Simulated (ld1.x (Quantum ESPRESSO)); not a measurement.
## gadolinium (Gd): excitation energies, all-electron against TM

gadolinium (Gd), norm-conserving Troullier–Martins (Kleinman–Bylander form), made with ld1.x (Quantum ESPRESSO) 7.5 (PBEsol, scalar-relativistic). Core [Kr], reference 4d10 4f7 5s2 5p6 5d1 6s0 6p0 (charge +2). Waves: 5s (bound): rc 1.85 bohr; 4d (bound): rc 1.05 bohr; 4f (bound): rc 0.85 bohr; 5p (bound): rc 2.65 bohr. Local part: the p channel. Core correction: a·sin(br)/r model core inside 0.38 bohr.

Occupied shells without a wave of their own: 5d. They enter only through the test configuration that unscreens the potential, and ld1.x also counts them in the model core charge.

Energies are relative to the spin-unpolarised reference configuration 4d10 4f7 5s2 5p6 5d1 6s0 6p0; without spin polarisation the order of configurations can differ from experiment.

ld1.x takes every shell without a wave as core, so the model core holds the 5d electrons as well and exchange and correlation see them twice. This cancels in the reference configuration, but the file is broken for other ones, and its errors say nothing about a proper core correction.

| valence configuration | charge | ΔE all-electron (eV) | error AE − PS (meV) |
| --- | --- | --- | --- |
| 4d10 4f7 5s2 5p6 5d1 6s2 6p0 | 0 | -18.719 | -91 |
| 4d10 4f7 5s2 5p6 5d1 6s1 6p0 | +1 | -12.046 | -17 |
| 4d10 4f7 5s2 5p6 5d0 6s0 6p0 | +3 | 19.792 | +2984 |
| 4d10 4f8 5s2 5p6 5d1 6s0 6p0 | +1 | -14.680 | -73 |
| 4d10 4f7 5s2 5p6 5d0 6s2 6p1 | 0 | -16.871 | +1726 |
| 4d10 4f7 5s2 5p5 5d1 6s2 6p0 | +1 | 13.607 | -309 |
| 4d10 4f7 5s2 5p6 5d1 6s1 6p1 | 0 | -15.821 | -55 |

Levels in the configuration 4d10 4f7 5s2 5p6 5d1 6s2 6p0:

```json
{"level": "4d", "all-electron (eV)": "-147.595", "pseudo (eV)": "-147.889"}
{"level": "4f", "all-electron (eV)": "-8.732", "pseudo (eV)": "-9.031"}
{"level": "5s", "all-electron (eV)": "-49.765", "pseudo (eV)": "-50.099"}
{"level": "5p", "all-electron (eV)": "-27.275", "pseudo (eV)": "-27.606"}
{"level": "5d", "all-electron (eV)": "-2.555", "pseudo (eV)": "-1.147"}
{"level": "6s", "all-electron (eV)": "-4.148", "pseudo (eV)": "-4.118"}
```

These tests converged, but a pseudo level misses the all-electron one widely, so the file describes the atom poorly there or has found another state: 4d10 4f7 5s2 5p6 5d1 6s2 6p0: 5d by 1.4 eV; 4d10 4f7 5s2 5p6 5d1 6s1 6p0: 5d by 1.9 eV; 4d10 4f7 5s2 5p6 5d0 6s0 6p0: empty 5d by 3.7 eV; 4d10 4f8 5s2 5p6 5d1 6s0 6p0: empty 6p by 3.3 eV; 4d10 4f7 5s2 5p6 5d0 6s2 6p1: empty 5d by 2.5 eV; 4d10 4f7 5s2 5p5 5d1 6s2 6p0: 5d by 2.7 eV; 4d10 4f7 5s2 5p6 5d1 6s1 6p1: 5d by 1.7 eV.

The potential misses its own reference levels by up to 2.3 eV, so it is not fit for use.

The run behind this took 2.5 s of wall time on one thread (processor not recorded).
